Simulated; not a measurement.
Consider the formal exchange of groups at the Se–C bond: `C=CC(=[Se])[SeH]` + `C[SiH2]N` → `C[SiH](N)[SeH]` + `C=CC=[Se]`.

Calculated with an electronic-structure code (gas phase, PBE0-D4/def2-TZVP geometries, no zero-point term in ΔE). CCSD(T)/CBS is the MP2 limit (def2-TZVPP, def2-QZVPP) plus CCSD(T) − MP2 in def2-TZVPP, frozen cores. For Se outer-core shells are correlated without core-valence functions, which leaves a few kJ/mol of doubt a bond. Scalar relativity is left out up to krypton. One conformer a species, not always the lowest.

```json
{"species": "`C=CC(=[Se])[SeH]`", "HF/def2-TZVPP energy (Eh)": "-4915.60555"}
{"species": "`C[SiH2]N`", "HF/def2-TZVPP energy (Eh)": "-385.41466"}
{"species": "`C[SiH](N)[SeH]`", "HF/def2-TZVPP energy (Eh)": "-2785.29726"}
{"species": "`C=CC=[Se]`", "HF/def2-TZVPP energy (Eh)": "-2515.76397"}
```

**Question.** Work out ΔE.

**Answer.** ΔE = (-2785.29726) + (-2515.76397) − (-4915.60555) − (-385.41466) = -0.04102 Eh = -107.7 kJ/mol. CCSD(T)/CBS gives -93.3 kJ/mol.

Largest T1 diagnostic among the species: 0.018.

In def2-TZVPP, CCSD(T) changes the Hartree–Fock value by +18.5 kJ/mol (the triples alone add +4.8 kJ/mol) and MP2 changes it by +25.7 kJ/mol. From PBE to PBE0 (25 % exact exchange), in def2-TZVPP and without D4, ΔE moves by −9.7 kJ/mol.

Wall-clock times of runs on species here (8 to 11 atoms): PBE0-D4/def2-TZVPP single point (4 runs), 1.9 to 4.6 s each; PBE0-D4/def2-TZVP vibrational analysis (3 runs), 96 s to 3.8 min each. They ran on 2 to 4 threads of various Arm Neoverse and Intel Xeon processors (where recorded). Some hosts were shared, so the times are rough. The program was a development build.
